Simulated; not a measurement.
Reactions of `[SeH][SiH2][TeH]`.

Isolated molecules relaxed with PBE0-D4/def2-TZVP; ΔE leaves out vibrations. CCSD(T)/CBS is the MP2 limit (def2-TZVPP, def2-QZVPP) plus CCSD(T) − MP2 in def2-TZVPP, frozen cores. This one scheme is used for every species. Functionals use def2-TZVPP. Elements past krypton have def2 core potentials. For As, Ga, Se, Te outer-core shells are correlated without core-valence functions, which leaves a few kJ/mol of doubt a bond. Scalar relativity is left out up to krypton. One conformer a species, not always the lowest.

```csv
reaction,CCSD(T)/CBS(def2) (kcal/mol)
`[SeH][SiH2][TeH]` + SiH₄ → `[SiH3][SiH2][TeH]` + H₂Se,14.1
`[SeH][SiH2][TeH]` + `N[SiH3]` → `N[SiH2][TeH]` + `[SiH3][SeH]`,-1.3
`[SeH][SiH2][TeH]` + `[NH2][AlH][GaH2]` → `[NH2][AlH][SiH2][TeH]` + `[GaH2][SeH]`,?
`[SeH][SiH2][TeH]` + `C=CCl` → `C=C(Cl)[TeH]` + `[SiH3][SeH]`,23.9
`[SeH][SiH2][TeH]` + `OCF` → `FCO[SiH2][SeH]` + H₂Te,-7.1
`[SeH][SiH2][TeH]` + `N=C(O)[SiH3]` → `N=C(O)[SiH2][SeH]` + `[SiH3][TeH]`,4.0
`[SeH][SiH2][TeH]` + `CC[AsH]N` → `N[AsH][TeH]` + `CC[SiH2][SeH]`,?
`[SeH][SiH2][TeH]` + `[SiH3]BCl` → `ClB[SeH]` + `[SiH3][SiH2][TeH]`,-9.6
`[SeH][SiH2][TeH]` + `[CH3][AlH][CH]=N` → `[CH3][AlH][C](=N)[SeH]` + `[SiH3][TeH]`,16.1
`[SeH][SiH2][TeH]` + `C[SiH2]N` → `N[SiH2]C[SeH]` + `[SiH3][TeH]`,?
```

Problem. Fill in the missing values. (An estimate is asked.)

Solution. The program gave: `[SeH][SiH2][TeH]` + `[NH2][AlH][GaH2]` → `[NH2][AlH][SiH2][TeH]` + `[GaH2][SeH]`: -12.5 kcal/mol; `[SeH][SiH2][TeH]` + `CC[AsH]N` → `N[AsH][TeH]` + `CC[SiH2][SeH]`: -4.8 kcal/mol; `[SeH][SiH2][TeH]` + `C[SiH2]N` → `N[SiH2]C[SeH]` + `[SiH3][TeH]`: +25.4 kcal/mol.

Largest T1 diagnostic: 0.014, for `N=C(O)[SiH3]`.

Wall-clock times of runs on species here (3 to 12 atoms): PBE0-D4/def2-TZVPP single point (27 runs), 0.25 to 4.6 s each; MP2/def2-QZVPP single point (21 runs), 4.3 to 34 s each; PBE0-D4/def2-TZVP relaxation (27 runs), 1.4 to 83 s each; PBE0-D4/def2-TZVP vibrational analysis (20 runs), 1.5 s to 3.1 min each. They ran on 2 to 4 threads of various AMD EPYC, Arm Neoverse and Intel Xeon processors (where recorded). Some hosts were shared, and the program was a development build.
